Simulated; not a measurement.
Geometry (Å), basis def2-TZVPD:
```xyz
3

Se    -0.00864    -0.00762     0.27907
Cl     1.43397     1.69849    -0.18873
Cl    -1.41669    -1.68324    -0.36941
```

Output of a run of the program:

```
WARN dft: RAYON_NUM_THREADS=1 ignored (pool sized by the plan → 1); use --threads N
Functional definition: BLYP
integrals: 0.08 GiB planned
983 factors; their error is unknown
mean field: 0.61 GiB planned
mean field evaluation 1: about -90395.2323 eV, gradient 1.8e1 eV
mean field evaluation 2: about -90385.2509 eV, gradient 4.6e1 eV
mean field evaluation 4: about -90396.4414 eV, gradient 1.6e0 eV
mean field evaluation 8: about -90396.4389 eV, gradient 3.8e-2 eV
mean field evaluation 16: about -90396.4389 eV, gradient 5.4e-5 eV
mean field -90396.43886188 eV, -3322.0078552672 hartree, gradient 5.4e-5 eV, S^2 2.002655; 3 other end points of the search recorded, 0 dependent functions left out
the calculation of the forces begins
reference -90396.43920630 eV, -3322.0078679244 hartree; 35, 33 occupied and 114, 116 virtual orbitals, 983 factors
Total energy: -90396.43920630 eV, -3322.0078679244 hartree
Atom 0 at    -0.008642    -0.007624     0.279070 Å, force    -0.003993    -0.003522     0.128932 eV/Å
Atom 1 at     1.433971     1.698492    -0.188733 Å, force     0.277197     0.328232    -0.047024 eV/Å
Atom 2 at    -1.416686    -1.683243    -0.369406 Å, force    -0.273204    -0.324709    -0.081908 eV/Å
Dipole moment:    -0.003897    -0.003438     0.125833 e Å
```

### Question
Write an input that produces this run.

### Answer
Several could match; the one computed here: 
Input:
```yaml
crystal:
  periodic: [false, false, false]
  atoms:
    - {symbol: Se, position_ang: [-0.00864249, -0.00762434, 0.27906957]}
    - {symbol: Cl, position_ang: [1.43397138, 1.69849167, -0.18873320]}
    - {symbol: Cl, position_ang: [-1.41668640, -1.68324300, -0.36940595]}
basis:
  gaussian:
    orbitals: def2-TZVPD
hamiltonian:
  xc: {name: BLYP}
magnetization: {spin_polarized: true, initial_magnetization: 2}
output: {forces: true}
```
